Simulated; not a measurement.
Reactions of BrFGaHO (`[OH][Ga]([F])[Br]`).

Program: an electronic-structure code. Geometries: PBE0-D4/def2-TZVP. ΔE: electronic, gas phase. CCSD(T)/CBS is the MP2 limit (def2-TZVPP, def2-QZVPP) plus CCSD(T) − MP2 in def2-TZVPP, frozen cores. This one scheme is used for every species. DFT in def2-TZVPP. For Br, Ga outer-core shells are correlated without core-valence functions, which leaves a few kJ/mol of doubt a bond. Scalar relativity is left out up to krypton. One conformer a species, not always the lowest.

| reaction | CCSD(T)/CBS(def2) (kJ/mol) |
| --- | --- |
| `[OH][Ga]([F])[Br]` + `B[CH2][AlH][CH3]` → `[BH2][Ga]([OH])[F]` + `[CH3][AlH][CH2]Br` | 215 |
| `[OH][Ga]([F])[Br]` + H–F → `[F][Ga]([F])[Br]` + H₂O | -15 |
| `[OH][Ga]([F])[Br]` + `CN(C)B(F)F` → `C[N](C)[Ga]([OH])[F]` + `FB(F)Br` | 135 |
| `[OH][Ga]([F])[Br]` + H₂S → `[OH][Ga]([F])[SH]` + HBr | 29 |
| `[OH][Ga]([F])[Br]` + H₂O → `[OH][Ga]([OH])[Br]` + H–F | 18 |
| `[OH][Ga]([F])[Br]` + H₂O → `[OH][Ga]([OH])[F]` + HBr | ? |
| `[OH][Ga]([F])[Br]` + H₂ → `[OH][GaH][Br]` + H–F | 45 |
| `[OH][Ga]([F])[Br]` + BH₃ → `[BH2][Ga]([OH])[F]` + HBr | ? |
| `[OH][Ga]([F])[Br]` + H₂ → `[F][GaH][Br]` + H₂O | 27 |
| `[OH][Ga]([F])[Br]` + `CNC` → `C[N](C)[Ga]([F])[Br]` + H₂O | ? |

Problem. Fill in the missing values. (Best estimate.)

Solution. The program gave: `[OH][Ga]([F])[Br]` + H₂O → `[OH][Ga]([OH])[F]` + HBr: +69.1 kJ/mol; `[OH][Ga]([F])[Br]` + BH₃ → `[BH2][Ga]([OH])[F]` + HBr: +108.4 kJ/mol; `[OH][Ga]([F])[Br]` + `CNC` → `C[N](C)[Ga]([F])[Br]` + H₂O: -0.8 kJ/mol.

Largest T1 diagnostic: 0.014, for `[OH][Ga]([OH])[F]`.

Wall times of runs on species here (2 to 13 atoms): PBE0-D4/def2-TZVPP single point (21 runs), 0.05 to 7 s each on 2 to 4 threads, plus one NVIDIA H100 GPU for 2 of the runs; PBE0-D4/def2-TZVP vibrational analysis (18 runs), 0.15 s to 3.2 min each on 2 to 4 threads, plus one NVIDIA H100 GPU for one of the runs. They ran on various AMD EPYC and Arm Neoverse processors (where recorded). Some hosts and some GPUs were shared, so the times are rough. The program was a development build.
